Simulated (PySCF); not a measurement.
A mixed set of molecules.

All values: B3LYP/def2-SVPD (PySCF) at GFN2-xTB geometries, gas phase, one conformer each. Core orbitals are frozen in the response; Δα² is half the sum of the squared differences of the principal polarisabilities.

**Question.** Rank by HOMO–LUMO gap, lowest first.
A. `C(C1CC1)OC=O`
B. `O=C=Pc1ccco1`
C. `C#C/C=C/CCC=C`
D. `C=CCC1C=CC=C1`
E. `C[C@@H]1CC(=O)CO1`
F. `C[SiH2][Si@H]([SiH3])Cl`

**Answer.** B (3.66 eV), D (5.28 eV), C (5.66 eV), E (5.91 eV), F (6.38 eV), A (7.78 eV).

**Question.** Rank by mean static polarisability, highest first.
A. `[C@@H]1(C)CC(=O)CO1`
B. `O=C(O)c1ccccc1F`
C. `C#C/C=C/CCC=C`
D. `C1C(C=CC=1)CC=C`
E. `C[SiH2][Si@H]([SiH3])Cl`

**Answer.** E (16.98 Å³), C (14.96 Å³), D (13.56 Å³), B (13.11 Å³), A (9.61 Å³).

**Question.** Rank by dipole moment, lowest first.
A. `[CH:1]#[C:2]/[CH:3]=[CH:4]/[CH2:5][CH2:6][CH:7]=[CH2:8]` with C3–C4–C5–C6 122°, C4–C5–C6–C7 -65°, C5–C6–C7–C8 -119°
B. `[CH2:1]=[CH:2][CH2:3][CH:4]1[CH:5]=[CH:6][CH:7]=[CH:8]1` with C1–C2–C3–C4 -120°, C2–C3–C4–C5 69°
C. `[CH3:1][C@@H:2]1[CH2:3][C:4](=[O:5])[CH2:6][O:7]1` with C1–C2–C3–C4 -146°, C2–C3–C4–O5 -168°, C3–C4–C6–O7 8°, C4–C6–O7–C2 -26° (5-methyldihydro-3(2H)-furanone)
D. `[O:1]=[CH:2][O:3][CH2:4][CH:5]1[CH2:6][CH2:7]1` with O1–C2–O3–C4 -1°, C2–O3–C4–C5 -81°, O3–C4–C5–C6 -148°
E. `[O:1]=[C:2]=[P:3][c:4]1[cH:5][cH:6][cH:7][o:8]1` with C2–P3–C4–C5 180°

**Answer.** B (0.37 D), A (1.01 D), E (1.99 D), D (2.17 D), C (2.36 D).

All values together:

| SMILES | formula | μ (D) | HOMO (eV) | LUMO (eV) | α (Å³) | Δα (Å³) | electrons | α per electron (Å³) |
| --- | --- | --- | --- | --- | --- | --- | --- | --- |
| C[SiH2][Si@H]([SiH3])Cl | CH9ClSi3 | 2.03 | -7.67 | -1.29 | 16.98 | 4.65 | 74 | 0.229 |
| C[C@@H]1CC(=O)CO1 | C5H8O2 | 2.36 | -7.08 | -1.17 | 9.61 | 3.04 | 54 | 0.178 |
| C=CCC1C=CC=C1 | C8H10 | 0.37 | -6.15 | -0.87 | 13.56 | 5.71 | 58 | 0.234 |
| C#C/C=C/CCC=C | C8H10 | 1.01 | -6.65 | -1.00 | 14.96 | 9.51 | 58 | 0.258 |
| O=COCC1CC1 | C5H8O2 | 2.17 | -8.02 | -0.24 | 9.67 | 2.78 | 54 | 0.179 |
| O=C(O)c1ccccc1F | C7H5FO2 | 2.08 | -7.45 | -1.91 | 13.11 | 8.90 | 72 | 0.182 |
| O=C=Pc1ccco1 | C5H3O2P | 1.99 | -5.91 | -2.25 | 13.29 | 8.96 | 64 | 0.208 |

Conformers: `[CH3:1][SiH2:2][Si@H:3]([SiH3:4])[Cl:5]` with C1–Si2–Si3–Si4 -70°; `[CH3:1][C@@H:2]1[CH2:3][C:4](=[O:5])[CH2:6][O:7]1` with C1–C2–C3–C4 -146°, C2–C3–C4–O5 -168°, C3–C4–C6–O7 8°, C4–C6–O7–C2 -26°; `[CH2:1]=[CH:2][CH2:3][CH:4]1[CH:5]=[CH:6][CH:7]=[CH:8]1` with C1–C2–C3–C4 -120°, C2–C3–C4–C5 69°; `[CH:1]#[C:2]/[CH:3]=[CH:4]/[CH2:5][CH2:6][CH:7]=[CH2:8]` with C3–C4–C5–C6 122°, C4–C5–C6–C7 -65°, C5–C6–C7–C8 -119°; `[O:1]=[CH:2][O:3][CH2:4][CH:5]1[CH2:6][CH2:7]1` with O1–C2–O3–C4 -1°, C2–O3–C4–C5 -81°, O3–C4–C5–C6 -148°; `[O:1]=[C:2]([OH:3])[c:4]1[cH:5][cH:6][cH:7][cH:8][c:9]1[F:10]` with O1–C2–O3–H 0°, O1–C2–C4–C5 0°; `[O:1]=[C:2]=[P:3][c:4]1[cH:5][cH:6][cH:7][o:8]1` with C2–P3–C4–C5 180°.

**Question.** How closely does the mean polarisability follow the number of electrons in this set?

**Answer.** The correlation coefficient is 0.71; α per electron runs from 0.178 to 0.258 Å³.

Time and hardware: 7 timed runs behind this (TDDFT B3LYP/def2-SVPD; inputs of 11 to 18 atoms) took 24 to 64 s of wall time each (median 47 s), on one thread of Arm Neoverse N1 or Arm Neoverse V1 (where recorded). Some hosts were shared with other jobs.
